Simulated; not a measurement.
Values are calculated unless marked as measured or tabulated.
All-electron atom: Cn0.7+ in [Rn] 5f14 6d9.3 7s2 (fractional occupations, a model configuration). Level of theory: scalar-relativistic Kohn-Sham, PBE, spin-unpolarised, spherical densities, point nucleus (a radial shooting solver on a logarithmic mesh with Libxc functionals).

Normalised radial functions P(r) = r R(r), r in bohr:

r	6p	6d
0.002438	0.0232	0.0003
0.003331	0.0363	0.0006
0.00455	0.0561	0.0014
0.006166	0.0837	0.0030
0.008424	0.1220	0.0064
0.01142	0.1674	0.0133
0.0156	0.2134	0.0271
0.02131	0.2377	0.0524
0.02888	0.2069	0.0929
0.03945	0.0849	0.1499
0.05347	-0.1150	0.2036
0.07305	-0.2976	0.2114
0.0998	-0.2604	0.1096
0.1353	0.0716	-0.0996
0.1848	0.4177	-0.2829
0.2504	0.2570	-0.2027
0.3421	-0.3741	0.1674
0.4674	-0.5883	0.4320
0.6334	0.0920	0.1969
0.8653	0.9422	-0.3927
1.173	1.0849	-0.8134
1.602	0.6552	-0.8333
2.189	0.2309	-0.5792
2.966	0.0482	-0.2995
4.053	0.0048	-0.1094
5.492	0.0002	-0.0273
7.503	0.0000	-0.0037

6p: eigenvalue -68.708 eV, 4 radial nodes at r = 0.0453, 0.128, 0.287, 0.615 bohr, <r> = 1.16 bohr, 90 % of the charge inside 1.66 bohr. 6d: eigenvalue -15.169 eV, 3 radial nodes at r = 0.118, 0.302, 0.708 bohr, <r> = 1.70 bohr, 90 % of the charge inside 2.57 bohr.

The run behind this took 0.2 s on one thread (processor not recorded).
